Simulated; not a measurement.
`OB(O)[Te]C(F)(F)F` + `CNC(C)C` → `CC(C)[Te]B(O)O` + `CNC(F)(F)F`  (formal exchange of groups at a Te–C bond)

Computed with an electronic-structure code on PBE0-D4/def2-TZVP structures; ΔE is electronic, products minus reactants. CBS: MP2 limit from def2 TZ/QZ plus the TZ coupled-cluster correction, frozen cores. DFT in def2-TZVPP. B3LYP here is the variant with VWN-RPA as its local correlation; programs differ in this. def2 core potentials past Kr. For Te outer-core shells are correlated without core-valence functions, which leaves a few kJ/mol of doubt a bond. One conformer a species, not always the lowest.

```
             level  ΔE (kJ/mol)  difference from CCSD(T)/CBS
            PBE-D4        -56.7                         15.1
         r2SCAN-D4        -65.2                          6.6
           PBE0-D4        -67.1                          4.7
           ωB97X-V        -64.6                          7.2
           ωB97M-V        -64.6                          7.2
            B2PLYP        -66.8                          5.0
            r2SCAN        -65.1                          6.7
              PBE0        -66.4                          5.4
             B3LYP        -58.7                         13.1
     HF/def2-TZVPP        -80.9                         -9.1
SCS-MP2/def2-TZVPP        -77.4                         -5.6
   CCSD/def2-TZVPP        -75.1                         -3.3
CCSD(T)/def2-TZVPP        -74.2                         -2.4
     HF/def2-QZVPP        -80.0                         -8.2
SCS-MP2/def2-QZVPP        -76.0                         -4.2
     MP2/CBS(def2)        -79.5                         -7.7
       CCSD(T)/CBS        -71.8                            0
```

Largest T1 diagnostic among the species: 0.013.

From PBE to PBE0 (25 % exact exchange), in def2-TZVPP and without D4, ΔE moves by −10.4 kJ/mol.

CCSD(T)/CBS has its own doubt, a few kJ/mol and more with outer-core shells, so smaller differences from it don't rank the levels.

Wall-clock times of runs on species here (10 to 16 atoms): PBE0-D4/def2-TZVPP single point (4 runs), 1.7 to 4.1 s each on 2 to 4 threads, plus one NVIDIA H100 GPU for 2 of the runs; PBE0-D4/def2-TZVP vibrational analysis (3 runs), 2.9 to 3.5 min each on 3 to 4 threads, plus one NVIDIA H100 GPU for one of the runs. They ran on AMD EPYC 7R13 or Intel Xeon Platinum 8259CL (where recorded). Some hosts and some GPUs were shared, and the program was a development build.
